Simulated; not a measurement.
Input:

Input:
```yaml
crystal:
  periodic: [false, false, false]
  atoms:
    - {symbol: Si, position_ang: [-1.13071627, -0.21437975, -0.19786288]}
    - {symbol: Cl, position_ang: [1.10415170, 0.11806772, 0.10161408]}
    - {symbol: H, position_ang: [-1.48225327, 1.28364396, -0.26245164]}
    - {symbol: H, position_ang: [-1.45829783, -0.28947871, 1.30509270]}
basis:
  gaussian:
    orbitals: cc-pVTZ-DK
total_charge: -1
magnetization: {spin_polarized: false}
correlation: {method: ccsd_t, electrons: outside_noble_gas}
```

### Question
Which total energy does the run end on?

### Answer
-752.04704 Eh (X2C-CCSD(T)/cc-pVTZ-DK). The basis has 96 functions.
